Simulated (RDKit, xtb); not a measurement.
Molecule: 1-methylsulfonylethyne, C3H4O2S (charge 0, singlet). SMILES: C#CS(C)(=O)=O

Atoms: C1, C2, S3, C4, O5, O6, H7, H8, H9, H10. Bonds: C1-C2, C1-H7, C2-S3, S3-C4, S3-O5, S3-O6, C4-H8, C4-H9, C4-H10.

Optimised bond lengths (Å) and angles (degrees) at several levels: GFN-FF with xtb; UFF with RDKit; GFN1-xTB with xtb.

| coordinate | GFN-FF | UFF | GFN1-xTB |
|---|---|---|---|
| C1-C2 | 1.209 | 1.205 | ? |
| C1-H7 | 1.067 | 1.058 | ? |
| C2-S3 | 1.748 | 1.726 | ? |
| S3-C4 | 1.828 | 1.778 | ? |
| S3-O5 | 1.503 | 1.502 | ? |
| C4-H8 | 1.086 | 1.110 | ? |
| C4-H10 | 1.086 | 1.110 | 1.086 |
| C2-C1-H7 | 179.4 | 180.0 | ? |
| C1-C2-S3 | 179.0 | 180.0 | ? |
| C2-S3-C4 | 94.9 | 109.5 | ? |
| C2-S3-O5 | 112.4 | 109.4 | ? |
| C4-S3-O5 | 104.5 | 109.5 | ? |

Q: Fill in the missing entries.

A: 
- C1-C2, GFN1-xTB: 1.200
- C1-H7, GFN1-xTB: 1.059
- C2-S3, GFN1-xTB: 1.723
- S3-C4, GFN1-xTB: 1.782
- S3-O5, GFN1-xTB: 1.440
- C4-H8, GFN1-xTB: 1.085
- C2-C1-H7, GFN1-xTB: 179.7
- C1-C2-S3, GFN1-xTB: 179.5
- C2-S3-C4, GFN1-xTB: 104.3
- C2-S3-O5, GFN1-xTB: 107.7
- C4-S3-O5, GFN1-xTB: 108.2
